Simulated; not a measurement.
```yaml
crystal:
  periodic: [false, false, false]
  atoms:
    - {symbol: C, position_ang: [-0.829045, -0.496278, 1.057387]}
    - {symbol: Si, position_ang: [0.534973, -0.742770, -0.163231]}
    - {symbol: F, position_ang: [1.886630, -0.157673, 0.464160]}
    - {symbol: S, position_ang: [0.171891, 0.195593, -2.046834]}
    - {symbol: S, position_ang: [-0.201612, 2.116865, -1.381611]}
    - {symbol: H, position_ang: [-0.559840, -0.947558, 2.015656]}
    - {symbol: H, position_ang: [-1.019683, 0.566911, 1.214080]}
    - {symbol: H, position_ang: [-1.746373, -0.966129, 0.695762]}
    - {symbol: H, position_ang: [0.772903, -2.166096, -0.508714]}
    - {symbol: H, position_ang: [1.073255, 2.545935, -1.343656]}
basis:
  gaussian: {orbitals: "6-31G*", final_grid: {core_spheres: 8, valence_spheres: 7, degree: 23}, point_charges: [{charge: -1.00, position_ang: [5.642, 0.813, -0.113]}]}
magnetization: {spin_polarized: true, initial_magnetization: 1}
hamiltonian: {xc: {name: r2SCAN}, dispersion: d4}
accuracy: high
```

```sh
$ dft run in.yaml --threads 4 --pin off --events-out ev --progress --plain --max-ram 10444MiB
```

How does the program answer? (Estimate.)

The program gave: The program refused the input.
```
Error: a molecule whose nuclei and cores have a total charge of 66 cannot have a net charge of 0 together with 1 unpaired electrons
```
